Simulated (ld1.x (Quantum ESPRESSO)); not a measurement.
# Logarithmic derivatives: Pu, PAW

| Item | Value |
| --- | --- |
| Element | Pu |
| Generator | ld1.x (Quantum ESPRESSO) 7.5 |
| Type | PAW |
| Functional | PBE |
| Relativity | fully relativistic |
| Frozen core | [Xe] 4f14 |
| Valence charge | 26 |
| Reference configuration | 5d10 5f6 6s2 6p6 6d0 7s0 7p0 (charge +2) |
| Partial waves | 6s (bound): rcut 2.05, rcutus 2.55 bohr; 7s (bound, empty): rcut 2.05, rcutus 2.55 bohr; 6p (bound): rcut 2.45, rcutus 2.95 bohr; 7p (bound, empty): rcut 2.45, rcutus 2.95 bohr; 5d (bound): rcut 1.10, rcutus 1.30 bohr; 6d (bound, empty): rcut 1.10, rcutus 1.30 bohr; 5f (bound): rcut 1.15, rcutus 1.50 bohr; 5f channel at 0.75 Ry: rcut 1.15, rcutus 1.50 bohr |
| Local potential | all-electron potential smoothed inside 1.75 bohr (lloc = -1) |
| Core correction | Bessel-smoothed model core, default radius (core density twice the valence density) |
| Augmentation charge | BESSEL, radius 1.00 bohr |

Open shells are filled in proportion to 2j + 1 (rel_dist='average').

The phase is arctan(r·u′/u) with u = r·R(r), unwrapped; energies in Ry, scanned from -11 to 5 Ry. A pole is an energy at which the radial function vanishes at the test radius. The pseudo phase is shifted by a multiple of π to meet the all-electron one at the reference energy, and phase errors are pseudo minus all-electron; the curves can meet again beyond the range given. Levels narrower than the energy grid can be missing from the lists of poles.

```tsv
channel	radius (bohr)	reference energy (Ry)	poles, all-electron	poles, pseudo	unbroken range about the reference energy with phases within 0.05 rad	phase error 1 Ry above the reference energy (rad)
s	3.20	-1.07	-4.53, 0.90	-4.53, 0.94	-1.8 to 3.2	+0.002
p1/2	3.20	-0.79	-3.10, 1.89	-2.97, 1.12	-2.5 to -0.4	-0.097
p3/2	3.20	-0.69	-2.27, 2.75	-3.73, -2.28, 1.42	-2.6 to -0.2	-0.306
d3/2	3.20	-1.00	-0.31, 4.82	-0.31, 4.83	the whole range	+0.000
d5/2	3.20	-0.95	-0.18	-0.18	the whole range	+0.000
f5/2	3.20	-1.15	-1.08, 2.50	-1.08, 2.50	the whole range	+0.000
f7/2	3.20	-1.07	-1.00, 2.56	-1.00, 2.56	the whole range	+0.000
```

The ghost test of this file was not conclusive.

Phases in the d3/2 channel:

| E (Ry) | all-electron | pseudo |
| --- | --- | --- |
| -11.00 | 1.472 | 1.472 |
| -10.52 | 1.469 | 1.469 |
| -10.04 | 1.466 | 1.466 |
| -9.56 | 1.464 | 1.464 |
| -9.08 | 1.461 | 1.461 |
| -8.60 | 1.457 | 1.457 |
| -8.12 | 1.453 | 1.453 |
| -7.64 | 1.449 | 1.449 |
| -7.16 | 1.444 | 1.444 |
| -6.68 | 1.438 | 1.438 |
| -6.20 | 1.432 | 1.432 |
| -5.72 | 1.425 | 1.425 |
| -5.24 | 1.417 | 1.417 |
| -4.76 | 1.407 | 1.407 |
| -4.28 | 1.394 | 1.394 |
| -3.80 | 1.378 | 1.378 |
| -3.32 | 1.357 | 1.357 |
| -2.84 | 1.326 | 1.326 |
| -2.36 | 1.275 | 1.275 |
| -1.88 | 1.168 | 1.168 |
| -1.40 | 0.765 | 0.765 |
| -0.92 | -1.080 | -1.080 |
| -0.44 | -1.524 | -1.524 |
| 0.04 | -1.659 | -1.659 |
| 0.52 | -1.757 | -1.757 |
| 1.00 | -1.888 | -1.888 |
| 1.48 | -2.189 | -2.188 |
| 1.96 | -3.317 | -3.314 |
| 2.44 | -4.243 | -4.242 |
| 2.92 | -4.484 | -4.483 |
| 3.40 | -4.584 | -4.584 |
| 3.88 | -4.642 | -4.641 |
| 4.36 | -4.682 | -4.681 |
| 4.84 | -4.713 | -4.713 |

The run behind this took 3.3 s on one thread (processor not recorded).
